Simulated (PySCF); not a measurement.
**A fit for the $^{17}$O shielding**

GIAO PBE0/pcSseg-1 on GFN2-xTB geometries (PySCF 2.14, gas phase, non-relativistic):

| SMILES | Hirshfeld charge (e) of O | σ(O) (ppm) |
| --- | --- | --- |
| O=C/C=C(\F)[SiH3] | -0.230 | -375.1 |
| C=CC[SiH2]/C(F)=C/C=O | -0.233 | -371.2 |
| CC(C)[SiH2]/C(F)=C/C=O | -0.233 | -370.4 |
| CC[SiH2]/C(F)=C\C=O | -0.232 | -368.2 |
| C[SiH2]/C(F)=C/C=O | -0.232 | -372.6 |
| O=C/C=C(/F)[SiH2]CF | -0.176 | -255.9 |
| C#C[SiH2]/C(F)=C\C=O | -0.230 | -375.6 |
| CC#C[SiH2]/C(F)=C\C=O | -0.181 | -254.3 |
| O=C/C=C(\F)[SiH2]C[SiH3] | -0.232 | -373.6 |
| O=C/C=C(\F)[SiH2]C1CC1 | -0.234 | -369.4 |
| C=C[SiH2]/C(F)=C\C=O | -0.178 | -273.9 |

Q: Fit σ(O) as a line in the Hirshfeld charge of O. How well does it hold?

A: σ = 103.3 + 2048.1 x, with x in e; correlation +0.99, rms deviation 6.9 ppm, largest 13.1 ppm at `CC#C[SiH2]/C(F)=C\C=O`. A charge says how many electrons sit at the atom, not how easily they circulate, so such a line holds only within like compounds.

Q: A further member, `C=C(C)[SiH2]/C(F)=C\C=O`, has x = -0.233. What does the line predict, and what does the calculation give?

A: The line gives -373.9 ppm; the calculation -367.4 ppm, a difference of 6.5 ppm, within the usual scatter of the fit.

Time and hardware: 12 timed runs behind this (PBE0/pcSseg-1 NMR shielding; inputs of 11 to 20 atoms) took 28 to 86 s of wall time each (median 58 s), on one thread of Arm Neoverse N1. The hosts were shared, so the times are rough.
